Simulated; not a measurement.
The carbon ion C5+, 1 electrons, occupied as 1s1. All-electron calculation, Dirac Kohn-Sham, PBEsol, spin-unpolarised, spherical densities, point nucleus. Program: a radial shooting solver on a logarithmic mesh with Libxc functionals.

Normalised radial functions P(r) = r R(r) (large component), r in bohr:

r         1s1/2
0.01419  0.3801
0.01537  0.4088
0.01652  0.4363
0.0179   0.4687
0.01923  0.4996
0.02083  0.5360
0.02239  0.5706
0.02426  0.6112
0.02607  0.6496
0.02824  0.6945
0.03035  0.7369
0.03287  0.7862
0.03533  0.8325
0.03827  0.8859
0.04113  0.9358
0.04455  0.9930
0.04788  1.0459
0.05186  1.1061
0.05574  1.1612
0.06038  1.2233
0.06489  1.2794
0.07029  1.3416
0.07554  1.3970
0.08183  1.4571
0.08794  1.5095
0.09526  1.5649
0.1024   1.6115
0.1109   1.6587
0.1192   1.6963
0.1291   1.7316
0.1387   1.7567
0.1503   1.7760
0.1615   1.7850
0.175    1.7846
0.188    1.7743
0.2037   1.7511
0.2189   1.7193
0.2371   1.6714
0.2548   1.6173
0.2761   1.5451
0.2967   1.4699
0.3214   1.3761
0.3454   1.2837
0.3741   1.1740
0.4021   1.0706
0.4356   0.9528
0.4681   0.8463
0.5071   0.7299
0.5449   0.6288
0.5903   0.5228
0.6344   0.4347
0.6872   0.3463
0.7385   0.2762
0.8      0.2093
0.8597   0.1591
0.9314   0.1138
1.001    0.0817

1s1/2: eigenvalue -439.74 eV, 0 radial nodes, <r> = 0.254 bohr, 90 % of the charge inside 0.452 bohr.

Time and hardware: the calculation behind this needed 0.02 s of wall time on one thread (processor not recorded).
